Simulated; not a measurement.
Results of a calculation; reference values are marked as such.
Hf I, 72 electrons, occupied as [Xe] 4f14 5d2 6s2.

Level of theory: Dirac Kohn-Sham, PBE, spin-unpolarised, spherical densities, point nucleus; open shells fill j = l - 1/2 first (a radial shooting solver on a logarithmic mesh with Libxc functionals).

Energy parts (hartree):
total: -15097.7043
kinetic: 16892.1334
electron-nucleus: -37604.9340
Hartree: 5924.7982
exchange-correlation: -309.7019

Orbitals (lengths in bohr, moments of r in powers of bohr):
| orbital | occ. | eigenvalue (hartree) | <r> |
|---|---|---|---|
| 1s1/2 | 2 | -2396.090 | 0.01898 |
| 2s1/2 | 2 | -409.4960 | 0.07976 |
| 2p1/2 | 2 | -391.0597 | 0.06612 |
| 2p3/2 | 4 | -347.2561 | 0.07385 |
| 3s1/2 | 2 | -93.29138 | 0.2081 |
| 3p1/2 | 2 | -85.12673 | 0.1981 |
| 3p3/2 | 4 | -75.73933 | 0.2125 |
| 3d3/2 | 4 | -61.93734 | 0.1863 |
| 3d5/2 | 6 | -59.89027 | 0.1908 |
| 4s1/2 | 2 | -18.78593 | 0.4681 |
| 4p1/2 | 2 | -15.44211 | 0.4746 |
| 4p3/2 | 4 | -13.29408 | 0.5075 |
| 4d3/2 | 4 | -7.80340 | 0.5285 |
| 4d5/2 | 6 | -7.41008 | 0.5400 |
| 5s1/2 | 2 | -2.44700 | 1.136 |
| 5p1/2 | 2 | -1.50247 | 1.268 |
| 5p3/2 | 4 | -1.21752 | 1.378 |
| 4f5/2 | 6 | -0.64189 | 0.6710 |
| 4f7/2 | 8 | -0.57783 | 0.6839 |
| 6s1/2 | 2 | -0.18499 | 3.466 |
| 5d3/2 | 2 | -0.10361 | 2.463 |
| 5d5/2 | 0 | -0.08746 | 2.604 |

The highest occupied level is 5d3/2 at -2.819 eV. For comparison, the ionisation energy in NIST's Atomic Spectra Database is 6.825 eV (measured). In exact Kohn-Sham theory the highest level is minus the ionisation energy, but local and semilocal functionals leave it too shallow, through self-interaction and a potential that decays too fast; potentials with the right tail come closer. The density falls to 0.001 e/bohr^3 at r = 4.98 bohr.

Beside tabulated values, note that spin-unpolarised runs miss the spin-polarisation part of the exchange energy of open shells.

Timing: the run behind this needed 0.19 s of wall time on one thread of Arm Neoverse V2. The host was shared with other jobs, which can slow a run.
